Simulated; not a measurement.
Saddle point of CH6BrFSi, singlet (CH₅BrSi ([CH3][SiH2][Br]) + HF → CH₅FSi ([CH3][SiH2][F]) + HBr; bonds formed: Si1–F7, Br2–H6; bonds broken: Si1–Br2, H6–F7), PBE0-D4/def2-TZVP structure:

Si1  (-0.368, -0.633, 0.178)
Br2  (1.908, -1.061, -1.073)
H3  (-0.865, -1.718, -0.697)
H4  (-1.133, -0.823, 1.439)
C5  (-0.584, 1.102, -0.429)
H6  (1.829, -0.706, 0.735)
F7  (1.127, -0.540, 1.466)
H8  (-1.636, 1.383, -0.314)
H9  (0.015, 1.792, 0.169)
H10  (-0.292, 1.203, -1.474)
(Å)

Energies are electronic, without zero-point energy. Barriers and step energies count from the start structure reached by relaxing down the imaginary mode; all methods use the PBE0-D4 structures, on which another method's saddle can fall below an end. Computed with an electronic-structure code (basis: def2-TZVPP, with def2-QZVPP for the basis limit); correlated methods freeze the cores. Filled d shells of the heavier atoms are correlated. The def2 sets are not built for correlating such inner shells, so the correlated values are less sure here. B3LYP uses VWN-RPA correlation. Extrapolation: Hartree–Fock as exp(−7.88 √X), correlation as X^−2.97.

```json
{"method": "SPW92", "barrier (eV)": "0.798", "step energy (eV)": "-0.219"}
{"method": "PBE-D4", "barrier (eV)": "1.057", "step energy (eV)": "-0.216"}
{"method": "BLYP-D4", "barrier (eV)": "1.127", "step energy (eV)": "-0.362"}
{"method": "r2SCAN-D4", "barrier (eV)": "1.123", "step energy (eV)": "-0.325"}
{"method": "B97M-V", "barrier (eV)": "?", "step energy (eV)": "-0.419"}
{"method": "PBE0-D4", "barrier (eV)": "?", "step energy (eV)": "-0.226"}
{"method": "B3LYP-D4", "barrier (eV)": "1.235", "step energy (eV)": "-0.365"}
{"method": "r2SCAN0-D4", "barrier (eV)": "1.231", "step energy (eV)": "-0.304"}
{"method": "BHLYP-D4", "barrier (eV)": "1.384", "step energy (eV)": "-0.390"}
{"method": "CAM-B3LYP-D4", "barrier (eV)": "?", "step energy (eV)": "-0.433"}
{"method": "wB97X-V", "barrier (eV)": "1.268", "step energy (eV)": "-0.346"}
{"method": "wB97M-V", "barrier (eV)": "1.197", "step energy (eV)": "-0.327"}
{"method": "B2PLYP", "barrier (eV)": "1.288", "step energy (eV)": "-0.390"}
{"method": "PBE-QIDH", "barrier (eV)": "1.305", "step energy (eV)": "-0.268"}
{"method": "RPA on PBE", "barrier (eV)": "1.314", "step energy (eV)": "-0.416"}
{"method": "HF", "barrier (eV)": "1.752", "step energy (eV)": "-0.511"}
{"method": "MP2", "barrier (eV)": "1.315", "step energy (eV)": "-0.302"}
{"method": "CCSD", "barrier (eV)": "1.426", "step energy (eV)": "-0.388"}
{"method": "CCSD(T)", "barrier (eV)": "1.347", "step energy (eV)": "-0.359"}
```

Problem. Fill in the withheld barriers. (To be estimated.)

Solution. The calculation gives: B97M-V 1.256; PBE0-D4 1.206; CAM-B3LYP-D4 1.240 eV. Each is the energy of the saddle less that of the start structure, by the same method.

For comparison, the barrier by CCSD(T) at an estimated basis limit (MP2 extrapolated from triple and quadruple zeta, plus CCSD(T) − MP2 in triple zeta) is 1.325 eV.

The T1 diagnostic stays at or below 0.010.

Labels in which every atom is bracketed show which atoms are joined, not bond orders.

For scale, one of the runs: CCSD(T)/def2-TZVPP, 236 basis functions, launched by `dft run in.yaml --threads 8 --pin off --events-out ev --progress --plain --max-ram 19148MiB`. The run took 82 s on 8 CPU threads of an Arm Neoverse V2 (shared host), with 4.4 GiB of host memory at its peak.
